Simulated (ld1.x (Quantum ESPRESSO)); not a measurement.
PBE TM dataset for Sm, scalar-relativistic all-electron reference.

Sm (Z = 62), norm-conserving Troullier–Martins (Kleinman–Bylander form), made with ld1.x (Quantum ESPRESSO) 7.5 (PBE, scalar-relativistic). Core [Kr] 4d10 4f6, reference 5s2 5p6 5d0.5 6s1.5 6p0. Waves: 5s (bound): rc 2.30 bohr; 5p (bound): rc 2.30 bohr; 5d (bound): rc 2.95 bohr. Local part: all-electron potential smoothed inside 2.60 bohr (lloc = -1). Core correction: none.

Occupied shells without a wave of their own: 6s. They enter only through the test configuration that unscreens the potential.

All-electron outer shells of the reference configuration (PBE, scalar-relativistic, ld1.x):

| shell | level (eV) | outermost node (bohr) | outermost maximum (bohr) |
| --- | --- | --- | --- |
| 4d | -128.24 | 0.28 | 0.59 |
| 5s | -42.65 | 0.69 | 1.27 |
| 5p | -22.65 | 0.73 | 1.43 |
| 6s | -3.37 | 1.70 | 3.71 |
| 4f | -1.90 | – | 0.61 |
| 5d | -1.36 | 0.84 | 2.22 |
| 6p | -1.11 | 2.07 | 5.13 |

(1) Is a potential produced?

Results:

(1) No. ld1.x (Quantum ESPRESSO) 7.5 stopped with "run_pseudo: Errors in PS-KS equation": the pseudo-atom solver did not find the valence states with the expected number of nodes, which is the usual sign of a ghost state. Before that it printed "Warning: n=2, l=0 expected 1 nodes, found 2".

The run behind this lasted 0.67 s of wall time on one thread (processor not recorded).
